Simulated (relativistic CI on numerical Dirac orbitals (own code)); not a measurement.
Method of calculation: Dirac-Coulomb-Breit CI, KLI orbitals optimised for each configuration, model QED (radiative potential, 1s self-energy scaled to tabulated hydrogen-like ionisation energies), unscaled Slater integrals (own radial code, finite nucleus).

CI space (outside the closed core [Ar] 3d10 4s2): 4p6 4d10 4f14, 4p6 4d10 4f13 5s, 4p6 4d10 4f12 5s2, 4p6 4d10 4f13 5p, 4p6 4d10 4f12 5s 5p, 4p6 4d10 4f12 5p2, 4p6 4d10 4f13 5d, 4p6 4d10 4f12 5s 5d, 4p6 4d9 4f13 5s2, 4p6 4d10 4f12 5p 5d, 4p6 4d9 4f14 5s, 4p6 4d10 4f13 5f, 4p6 4d9 4f13 5s 5p, 4p6 4d10 4f13 6s, 4p6 4d10 4f12 5d2, 4p6 4d9 4f14 5p, 4p6 4d10 4f13 6p, 4p6 4d10 4f13 5g, 4p6 4d9 4f13 5p2, 4p6 4d9 4f13 5s 5d, 4p6 4d10 4f13 6d, 4p5 4d10 4f13 5s2, 4p6 4d8 4f14 5s2, 4p6 4d9 4f14 5d, 4p6 4d9 4f13 5p 5d, 4p6 4d10 4f13 6f, 4p6 4d10 4f13 7s, 4p5 4d10 4f13 5s 5p, 4p6 4d8 4f14 5s 5p, 4p6 4d10 4f13 7p, 4p5 4d10 4f14 5s, 4p6 4d9 4f13 5d2, 4p6 4d9 4f14 5f, 4p5 4d10 4f13 5p2, 4p6 4d8 4f14 5p2, 4p6 4d9 4f14 6s. Levels of other configurations are missing.

At this charge energies of transitions that change n are usually good to better than 1 %, and those within a shell (Δn = 0) to a few per cent.

Outline of the computed level scheme of Pa XXXII. Lowest level of each configuration: 4p6 4d10 4f14 1S_0 at 0.000 eV; 4p6 4d10 4f13 5s 3F°_4 at 143.817 eV; 4p6 4d10 4f13 5p 3D_3 at 210.562 eV; 4p6 4d10 4f12 5s2 3H_6 at 295.780 eV; 4p6 4d10 4f12 5s 5p 5G°_6 at 354.484 eV.

Some strong electric-dipole decays among the lowest 45 levels: 4p6 4d10 4f13 5p 3G_5 → 4p6 4d10 4f13 5s 3F°_4 (3.5e+11 s⁻¹); 4p6 4d10 4f13 5p 3G_4 → 4p6 4d10 4f13 5s 1F°_3 (3.4e+11 s⁻¹); 4p6 4d10 4f13 5p 1D_2 → 4p6 4d10 4f13 5s 3F°_3 (3.3e+11 s⁻¹); 4p6 4d10 4f13 5p 3D_1 → 4p6 4d10 4f13 5s 3F°_2 (3.3e+11 s⁻¹); 4p6 4d10 4f13 5p 3F_2 → 4p6 4d10 4f13 5s 3F°_2 (2.8e+11 s⁻¹); 4p6 4d10 4f13 5p 1F_3 → 4p6 4d10 4f13 5s 3F°_3 (2.7e+11 s⁻¹); 4p6 4d10 4f13 5p 3F_4 → 4p6 4d10 4f13 5s 3F°_4 (2.2e+11 s⁻¹); 4p6 4d10 4f13 5p 3F_3 → 4p6 4d10 4f13 5s 1F°_3 (2.1e+11 s⁻¹).

LS names give the leading component of a level, which can be under half, so a name can repeat, a term be missing and a line seem to break the LS rules.

Time and hardware: the run behind this took 4.8 s on one thread (processor not recorded).
